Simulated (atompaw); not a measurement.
# LDA (PW92) PAW (atompaw) dataset for No, scalar-relativistic all-electron reference.

atompaw 4.2.0.5 was run on this input:

```
No 102
LDA-PW scalarrelativistic loggrid 2001 logderivrange -7 5 301
7 7 6 5 0 0
7 0 1.75
7 1 0
6 2 0
0 0 0
c
c
c
c
c
v
v
c
c
c
c
v
v
c
c
c
v
c
v
3
2.75 2.75 2.05 1.90
n
n
y
2.15
n
y
2.15
n
bloechl besselshape
bessel
PWSCFOUT
UPFDX 0.0125d0 UPFXMIN -7.d0 UPFZMESH 102.d0
END
```

Command:

```bash
atompaw < No.input > No.log
```

Output (summary file):

```
Completed calculations for No (AE)

 Exchange-correlation type: LDA, Perdew-Wang correlation

 Radial integration grid is logarithmic
 r0 =   6.8484924E-05 h =   6.9854622E-03   n =      2001 rmax =   8.0000000E+01

 Scalar relativistic calculation

 AEatom converged in  37 iterations
   nz     = 102.00
   delta  =       1.205657944486E-14

 All Electron Orbital energies:
  n  l      occupancy      energy
  1  0      2.0000000E+00 -1.1051792E+04
  2  0      2.0000000E+00 -2.1532315E+03
  3  0      2.0000000E+00 -5.6064298E+02
  4  0      2.0000000E+00 -1.5084632E+02
  5  0      2.0000000E+00 -3.4970390E+01
  6  0      2.0000000E+00 -4.8501693E+00
  7  0      1.7500000E+00 -4.1993943E-01
  2  1      6.0000000E+00 -1.7088606E+03
  3  1      6.0000000E+00 -4.4031563E+02
  4  1      6.0000000E+00 -1.1179204E+02
  5  1      6.0000000E+00 -2.2340596E+01
  6  1      6.0000000E+00 -2.0230072E+00
  7  1      0.0000000E+00 -1.3644382E-01
  3  2      1.0000000E+01 -3.5343232E+02
  4  2      1.0000000E+01 -7.8704411E+01
  5  2      1.0000000E+01 -1.0890124E+01
  6  2      0.0000000E+00 -1.2778040E-01
  4  3      1.4000000E+01 -4.5647393E+01
  5  3      1.4000000E+01 -5.5897583E-01

 Total energy
   Total                    :   -73149.69049531895143

 ---
 Completed calculations for No (SC)

 Exchange-correlation type: LDA, Perdew-Wang correlation

 Radial integration grid is logarithmic
 r0 =   6.8484924E-05 h =   6.9854622E-03   n =      2001 rmax =   8.0000000E+01

 Scalar relativistic calculation

 SCatom converged in   4 iterations
   nz     = 102.00
   delta  =       1.107344304127E-14

 Valence Electron Orbital energies:
  n  l      occupancy      energy
   6  0      2.0000000E+00 -4.8501693E+00
   7  0      1.7500000E+00 -4.1993943E-01
   6  1      6.0000000E+00 -2.0230072E+00
   7  1      0.0000000E+00 -1.3644382E-01
   6  2      0.0000000E+00 -1.2778040E-01
   5  3      1.4000000E+01 -5.5897583E-01

 Total energy
   Total                    :   -73149.69049527480092
   Valence                  :    -1463.65532338496087

 PAW parameters:
       lmax =            3
         rc =    2.7593906788172307
        irc =         1519
   rc_shape =    2.7593906788172307
    rc_vloc =    2.0577476515182336
    rc_core =    1.9055473098887283
   Vloc: truncated form - Vps(r)=A.sin(qr)/r for r<rc
   Projector type: Bloechl + Gram-Schmidt ortho.
   Bessel compensation charge shape zeroed at rc

 Number of basis functions     8
 No.   n  nodes  l      Energy         Cp coeff         Occ
  1    6    5    0   -0.4850169E+01  0.3664530E+01  0.2000000E+01
  2    7    6    0   -0.4199394E+00  0.2593385E+00  0.1750000E+01
  3    6    4    1   -0.2023007E+01  0.2802688E+01  0.6000000E+01
  4    7    5    1   -0.1364438E+00  0.2190397E+01  0.0000000E+00
  5    6    3    2   -0.1277804E+00  0.1146802E+01  0.0000000E+00
  6  999    4    2    0.2150000E+01  0.1135432E+01  0.0000000E+00
  7    5    1    3   -0.5589758E+00  0.1485530E+02  0.1400000E+02
  8  999    2    3    0.2150000E+01  0.2113451E+02  0.0000000E+00

 Eigenvalues of overlap operator (in the basis of projectors):
    1        2.61534076E-01
    2        4.04947116E-01
    3        9.70990555E-01
    4        1.92782142E+00
    5        2.64542968E+00
    6        5.77460259E+00
    7        1.04582984E+01
    8        4.10979658E+01

 Orbital leakage outside PAW augmentation regions
   orb  is_core?  %out_of_sphere
   1 0    T           0.00
   2 0    T           0.00
   3 0    T           0.00
   4 0    T           0.00
   5 0    T           0.00
   6 0    F           0.19
   7 0    F          73.56
   2 1    T           0.00
   3 1    T          -0.00
   4 1    T           0.00
   5 1    T           0.00
   6 1    F           3.25
   7 1    F          95.63
   3 2    T          -0.00
   4 2    T           0.00
   5 2    T           0.00
   6 2    F          63.10
   4 3    T           0.00
   5 3    F           1.30

 Summary of PAW energies
   Total valence energy     :  -1463.65530130383877
   Smooth energy            :     32.23584283551828
   One center               :  -1495.89114413935704
   Smooth kinetic           :     38.80212215588833
   Vloc energy              :      3.41136819940612
   Smooth exch-corr         :    -13.94864020440945
   One-center xc            :  -1095.74691576275359
```

The run took about 25 s on one core of a shared server CPU.
